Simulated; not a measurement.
## Nudged elastic band run: ClGaH₂O

Input file:

```yaml
crystal:
  periodic: [false, false, false]
  atoms:
    - { symbol: Ga, position_ang: [0.274406, -0.115281, 0.362098] }
    - { symbol: H, position_ang: [0.123471, -0.039821, 1.90733] }
    - { symbol: O, position_ang: [1.792524, -0.406751, -0.525085] }
    - { symbol: H, position_ang: [2.571008, -0.524161, 0.03473] }
    - { symbol: Cl, position_ang: [-1.40691, 0.134113, -0.955574] }
basis:
  gaussian: { orbitals: def2-SVP }
hamiltonian:
  xc: b3lyp
  dispersion: d4
neb:
  order_check: false
  images: 7
  f_tol: 0.05
  max_iterations: 56
  final_atoms:
    - { symbol: Ga, position_ang: [-0.45832685, 1.1364849, 0.32297746] }
    - { symbol: H, position_ang: [1.68648584, -0.7105956, 1.38026926] }
    - { symbol: O, position_ang: [1.55191783, -0.16039659, 0.59444916] }
    - { symbol: H, position_ang: [1.2613077, -0.76627593, -0.11630826] }
    - { symbol: Cl, position_ang: [-0.68688551, -0.45111776, -1.35788862] }
  initial_path:
    images:
      - { positions_ang: [[0.274406, -0.115281, 0.362098], [0.123471, -0.039821, 1.90733], [1.792524, -0.406751, -0.525085], [2.571008, -0.524161, 0.03473], [-1.40691, 0.134113, -0.955574]] }
      - { positions_ang: [[0.20450105, -0.08897454, 0.27415544], [0.35157974, -0.07324937, 1.78859273], [1.83018077, -0.29687292, -0.29063121], [2.50243205, -0.61015734, 0.05702671], [-1.53419461, 0.11735318, -1.00564467]] }
      - { positions_ang: [[0.1345961, -0.06266808, 0.18621288], [0.57968848, -0.10667775, 1.66985547], [1.86783753, -0.18699484, -0.05617743], [2.43385611, -0.69615369, 0.07932342], [-1.66147922, 0.10059336, -1.05571534]] }
      - { positions_ang: [[0.06469115, -0.03636163, 0.09827033], [0.80779721, -0.14010612, 1.5511182], [1.9054943, -0.07711676, 0.17827636], [2.36528016, -0.78215003, 0.10162013], [-1.78876383, 0.08383354, -1.10578602]] }
      - { positions_ang: [[-0.0052138, -0.01005517, 0.01032777], [1.03590595, -0.1735345, 1.43238093], [1.94315107, 0.03276132, 0.41273014], [2.29670421, -0.86814637, 0.12391684], [-1.91604843, 0.06707372, -1.15585669]] }
      - { positions_ang: [[-0.11849207, 0.27657985, 0.08849019], [1.19855092, -0.30779978, 1.41935301], [1.84534276, -0.01552816, 0.4581599], [2.03785509, -0.84267876, 0.06386057], [-1.6087577, -0.06247415, -1.20636467]] }
      - { positions_ang: [[-0.23177033, 0.56321486, 0.16665262], [1.3611959, -0.44206505, 1.4063251], [1.74753445, -0.06381763, 0.50358965], [1.77900596, -0.81721115, 0.00380429], [-1.30146697, -0.19202202, -1.25687266]] }
      - { positions_ang: [[-0.34504859, 0.84984988, 0.24481504], [1.52384087, -0.57633033, 1.39329718], [1.64972614, -0.11210711, 0.54901941], [1.52015683, -0.79174354, -0.05625199], [-0.99417624, -0.32156989, -1.30738064]] }
      - { positions_ang: [[-0.45832685, 1.1364849, 0.32297746], [1.68648584, -0.7105956, 1.38026926], [1.55191783, -0.16039659, 0.59444916], [1.2613077, -0.76627593, -0.11630826], [-0.68688551, -0.45111776, -1.35788862]] }
```

Run as:

```bash
$ dft run input.yaml --threads 1 --pin off --max-ram 2048MiB --backend cpu --events-out ev --progress --plain --runs-dir out
```

Output, in part (warnings, iteration lines, the closing report on the highest movable image, with atoms numbered from 0):

```
NEB end point (image 0): max|allowed force component| = 2.122e-2 eV/Å (the criterion of neb.relax_end_points is 1.000e-2)
NEB end point (image 8): max|allowed force component| = 4.274e-3 eV/Å (the criterion of neb.relax_end_points is 1.000e-2)
NEB iter   1: max|band force component| = 1.447e1 eV/Å  barrier→ = 2.9335 eV  barrier← = 3.0452 eV  Δτ_max = 0.1993 Å  (230 SCF iters)
NEB iter   2: max|band force component| = 2.175e0 eV/Å  barrier→ = 2.3704 eV  barrier← = 2.4822 eV  Δτ_max = 0.1966 Å  (206 SCF iters)
NEB iter   3: max|band force component| = 1.704e0 eV/Å  barrier→ = 2.1631 eV  barrier← = 2.2749 eV  Δτ_max = 0.2000 Å  (201 SCF iters)
NEB iter   4: max|band force component| = 6.096e-1 eV/Å  barrier→ = 2.0392 eV  barrier← = 2.1510 eV  Δτ_max = 0.1751 Å  (201 SCF iters)
NEB iter   5: max|band force component| = 1.081e0 eV/Å  barrier→ = 2.0717 eV  barrier← = 2.1834 eV  CI = image 3  Δτ_max = 0.1629 Å  (197 SCF iters)
NEB iter   6: max|band force component| = 5.183e-1 eV/Å  barrier→ = 2.2912 eV  barrier← = 2.4029 eV  CI = image 3  Δτ_max = 0.1109 Å  (201 SCF iters)
NEB iter   7: max|band force component| = 2.685e-1 eV/Å  barrier→ = 2.2707 eV  barrier← = 2.3824 eV  CI = image 3  Δτ_max = 0.0408 Å  (188 SCF iters)
NEB iter   8: max|band force component| = 2.017e-1 eV/Å  barrier→ = 2.2646 eV  barrier← = 2.3764 eV  CI = image 3  Δτ_max = 0.1438 Å  (184 SCF iters)
NEB iter   9: max|band force component| = 4.245e-1 eV/Å  barrier→ = 2.2576 eV  barrier← = 2.3693 eV  CI = image 3  Δτ_max = 0.0742 Å  (189 SCF iters)
NEB iter  10: max|band force component| = 3.431e-1 eV/Å  barrier→ = 2.2536 eV  barrier← = 2.3654 eV  CI = image 3  Δτ_max = 0.0433 Å  (188 SCF iters)
NEB iter  11: max|band force component| = 1.346e-1 eV/Å  barrier→ = 2.2520 eV  barrier← = 2.3638 eV  CI = image 3  Δτ_max = 0.0533 Å  (185 SCF iters)
NEB iter  12: max|band force component| = 1.179e-1 eV/Å  barrier→ = 2.2512 eV  barrier← = 2.3630 eV  CI = image 3  Δτ_max = 0.0415 Å  (182 SCF iters)
NEB iter  13: max|band force component| = 3.119e-2 eV/Å  barrier→ = 2.2507 eV  barrier← = 2.3624 eV  CI = image 3  Δτ_max = 0.0000 Å  (366 SCF iters)
Total energy: -66969.70630841 eV, -2461.0913131369 hartree
Atom 0 at    -0.190547     0.167902     0.487173 Å, force     0.002400    -0.007977    -0.005607 eV/Å
Atom 1 at     1.010390    -0.147569     1.569876 Å, force     0.001849     0.008680     0.000155 eV/Å
Atom 2 at     1.717876    -0.111043     0.256199 Å, force    -0.016818    -0.014232    -0.002947 eV/Å
Atom 3 at     2.244901    -0.796366    -0.196793 Å, force     0.006918     0.008059     0.001886 eV/Å
Atom 4 at    -1.428120    -0.064824    -1.292956 Å, force     0.005651     0.005470     0.006513 eV/Å
Dipole moment:     0.208069    -0.197060     0.178859 e Å
```

It converged. Neighbouring images differ by up to 1.4 eV, so the band resolves the path poorly. A vibrational analysis at the climbing image gives one clearly imaginary mode, 1331i cm⁻¹: a first-order saddle point. The orbitals stay closed-shell, which can raise the energy where a bond breaks towards radicals; this wasn't checked here.

Final band (atoms are numbered from 1 in the order of the input):

```json
{"image": "0", "path coordinate (Å)": "0.00", "energy (eV)": "0.00", "Ga1–H2 (Å)": "1.55", "Ga1–O3 (Å)": "1.78", "H2–O3 (Å)": "2.97"}
{"image": "1", "path coordinate (Å)": "0.73", "energy (eV)": "0.16", "Ga1–H2 (Å)": "1.55", "Ga1–O3 (Å)": "1.78", "H2–O3 (Å)": "2.91"}
{"image": "2", "path coordinate (Å)": "1.46", "energy (eV)": "0.86", "Ga1–H2 (Å)": "1.54", "Ga1–O3 (Å)": "1.79", "H2–O3 (Å)": "2.19"}
{"image": "3", "path coordinate (Å)": "2.18", "energy (eV)": "2.25", "Ga1–H2 (Å)": "1.65", "Ga1–O3 (Å)": "1.94", "H2–O3 (Å)": "1.49"}
{"image": "4", "path coordinate (Å)": "2.65", "energy (eV)": "0.98", "Ga1–H2 (Å)": "1.92", "Ga1–O3 (Å)": "2.13", "H2–O3 (Å)": "1.06"}
{"image": "5", "path coordinate (Å)": "3.13", "energy (eV)": "0.16", "Ga1–H2 (Å)": "2.48", "Ga1–O3 (Å)": "2.40", "H2–O3 (Å)": "0.97"}
{"image": "6", "path coordinate (Å)": "3.60", "energy (eV)": "0.01", "Ga1–H2 (Å)": "2.86", "Ga1–O3 (Å)": "2.44", "H2–O3 (Å)": "0.97"}
{"image": "7", "path coordinate (Å)": "4.07", "energy (eV)": "-0.07", "Ga1–H2 (Å)": "3.01", "Ga1–O3 (Å)": "2.42", "H2–O3 (Å)": "0.97"}
{"image": "8", "path coordinate (Å)": "4.54", "energy (eV)": "-0.11", "Ga1–H2 (Å)": "3.02", "Ga1–O3 (Å)": "2.41", "H2–O3 (Å)": "0.97"}
```

The run took 5 min on 1 thread of AMD EPYC 7R43 64-Core Processor (Zen 3) (shared host), peak memory 0.16 GiB.
